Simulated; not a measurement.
An input meant for the cluster GeC6⁺ (charge 1, doublet; with a point charge).

```yaml
crystal:
  periodic: [true, true, true]
  atoms:
    - {symbol: Ge, position_ang: [0.982721, 2.415865, 0.093957]}
    - {symbol: C, position_ang: [-1.463807, 0.110729, 0.086234]}
    - {symbol: C, position_ang: [0.977625, 0.455503, -0.025050]}
    - {symbol: C, position_ang: [-1.008428, -1.140203, -0.014922]}
    - {symbol: C, position_ang: [0.044301, -1.915095, -0.119449]}
    - {symbol: C, position_ang: [-0.379736, 0.952097, 0.078811]}
    - {symbol: C, position_ang: [0.847326, -0.878896, -0.099581]}
basis:
  gaussian: {orbitals: cc-pVTZ-DK, point_charges: [{charge: 2.00, position_ang: [4.076, -0.631, 0.322]}]}
total_charge: 1
magnetization: {spin_polarized: true, initial_magnetization: 1}
hamiltonian: {xc: {name: B3LYP}}
```

```sh
$ dft run in.yaml --threads 4 --pin off --events-out ev --progress --plain --max-ram 4787MiB
```

It prints (some lines left out):

```
Error: YAML parse error: error: line 2 column 3: crystal: missing field `lattice` (a structure is typed as `lattice` and `atoms`, a molecule's as `atoms` in Å alone, or read from a run's directory, `checkpoint`)
 --> <input>:2:3
1 | crystal:
2 |   periodic: [true, true, true]
3 |   atoms:
4 |     - {symbol: Ge, position_ang: [0.982721, 2.415865, 0.093957]}
```

**Question.** Something in this input is off. What?

**Answer.** The species is marked periodic without a cell. The input was rejected before any iteration.

The run behind this (7 atoms in its input) lasted 0.05 s of wall time on 4 threads of Arm Neoverse V1. The host was shared, so the time is rough. The program was a development build.
